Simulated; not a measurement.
Species: Sg3+. Configuration: [Rn] 5f14 7p3 (not the ground configuration). All-electron calculation, scalar-relativistic Kohn-Sham, r2SCAN, spin-unpolarised, spherical densities, finite nucleus; meta-GGA in the generalised Kohn-Sham scheme; Fermi nuclear charge, rms radius 5.97 fm (estimated from 0.836 A^(1/3) + 0.57 fm). Program: a radial shooting solver on a logarithmic mesh with Libxc functionals.

Radial electron density D(r) = 4 pi r^2 rho(r):

r (bohr),D(r) (e/bohr)
0.002299,106.3
0.002677,118.8
0.003141,131.5
0.003657,142.6
0.004291,152.3
0.005036,159.1
0.005862,162.1
0.00688,161.4
0.008073,156.9
0.009399,150.3
0.01103,143.1
0.01294,138.6
0.01507,139.9
0.01768,149.5
0.02075,167.3
0.02416,188.5
0.02835,208.4
0.03327,218.0
0.03873,213.1
0.04545,196.0
0.05333,177.8
0.06209,172.5
0.07286,185.4
0.08482,205.9
0.09954,215.6
0.1168,198.8
0.136,167.2
0.1596,144.0
0.1873,148.0
0.218,162.7
0.2558,159.3
0.3002,126.4
0.3495,87.91
0.4102,65.12
0.4813,62.62
0.5603,63.58
0.6576,56.77
0.7717,44.33
0.8983,33.15
1.054,23.98
1.237,16.34
1.44,10.00
1.69,5.048
1.968,2.505
2.309,1.659
2.71,1.573
3.154,1.398
3.702,0.9351
4.344,0.4418
5.057,0.1516
5.935,0.03268
6.964,0.004455
8.108,0.0004184

D(r) has 5 maxima, at r = 0.00615, 0.0341, 0.0980, 0.232, 0.538 bohr, and minima at 0.0136, 0.0601, 0.169, 0.455 bohr, inside which lie 1.79, 10.57, 30.35, 62.96 electrons.

Time and hardware: the run behind this took 0.15 s (wall time) on one thread of Arm Neoverse V2. The host was shared with other jobs.
